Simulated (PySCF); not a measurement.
Several molecules and their computed UV-vis stick spectra, shuffled. Method: TDDFT wB97X-D/def2-SVPD, vertical, gas phase, core orbitals frozen in the response in PySCF 2.14.0, density-fitted response routines. Geometries: GFN2-xTB; one conformer of each isolated species. Triplets are in the Tamm–Dancoff approximation.

A. `O=CO/C=C\F` (C3H3FO2)
B. `C#C/C=C\CCO` (C6H8O)
C. `n1ncnc(c1F)C` (C4H4FN3)
D. `CCNN` (C2H8N2)
E. `O=S1(=O)[C@H](F)C[C@@H]1F` (C3H4F2O2S)

Lowest singlet levels (six at most, fewer where fewer were computed) with oscillator strengths:

1. 361 nm (f 0.005); 284 nm (f 0.000); 222 nm (f 0.122); 218 nm (f 0.000); 192 nm (f 0.000); 185 nm (f 0.001); T1 2.80 eV
2. 211 nm (f 0.002); 190 nm (f 0.378); 174 nm (f 0.031); 154 nm (f 0.158); 153 nm (f 0.011); 145 nm (f 0.002); T1 4.37 eV
3. 187 nm (f 0.016); 176 nm (f 0.023); 169 nm (f 0.011); 156 nm (f 0.020); 154 nm (f 0.083); 152 nm (f 0.070); T1 6.48 eV
4. 181 nm (f 0.009); 155 nm (f 0.006); 154 nm (f 0.007); 153 nm (f 0.001); 149 nm (f 0.022); 147 nm (f 0.010); T1 6.46 eV
5. 225 nm (f 0.092); 219 nm (f 0.195); 197 nm (f 0.001); 188 nm (f 0.006); 174 nm (f 0.003); 164 nm (f 0.181); T1 3.59 eV

Problem. Match each spectrum to its molecule.

Solution. 1 = C, 2 = A, 3 = D, 4 = E, 5 = B.
- A: S1 at 5.89 eV, HOMO-1→LUMO (86%), HOMO-1→LUMO+2 (12%); S1 has the pattern of n→π* at C=O; HOMO -9.54 and LUMO 0.95 eV; point group Cs.
- B: S1 at 5.51 eV, HOMO→LUMO (37%), HOMO-2→LUMO (34%), HOMO-1→LUMO (22%); Löwdin shares by element: HOMO carbon 78% or more (atoms not listed hold the other 22%); LUMO carbon 79% or more (atoms not listed hold the other 21%); HOMO -8.88 and LUMO 0.71 eV.
- C: S1 at 3.43 eV, HOMO→LUMO (99%); Löwdin shares by element: HOMO nitrogen 77%, carbon 7% or more (atoms not listed hold the other 15%); LUMO nitrogen 61%, carbon 20% or more (atoms not listed hold the other 19%); HOMO -9.23 and LUMO -0.48 eV; point group Cs, 3 of its 6 listed states under f = 0.0005.
- D: S1 at 6.64 eV, HOMO→LUMO (76%), HOMO→LUMO+1 (12%); Löwdin shares by element: HOMO nitrogen 72%, carbon 10% or more, hydrogen 5% or more; LUMO carbon 38%, hydrogen 8% or more, nitrogen 8% or more (atoms not listed hold the other 45%); HOMO -8.67 and LUMO 2.40 eV.
- E: S1 at 6.84 eV, HOMO→LUMO (90%); Löwdin shares by element: HOMO oxygen 37%, carbon 28% or more (atoms not listed hold the other 35%); LUMO carbon 38%, sulfur 18% (atoms not listed hold the other 43%); HOMO -10.57 and LUMO 1.23 eV; point group Cs.

Timing: 5 timed runs behind this (TDDFT wB97X-D/def2-SVPD; inputs of 9 to 15 atoms) needed 16 to 86 s of wall time each (median 27 s), on one thread of Intel Xeon Platinum 8488C (where recorded). Some hosts were shared with other jobs.
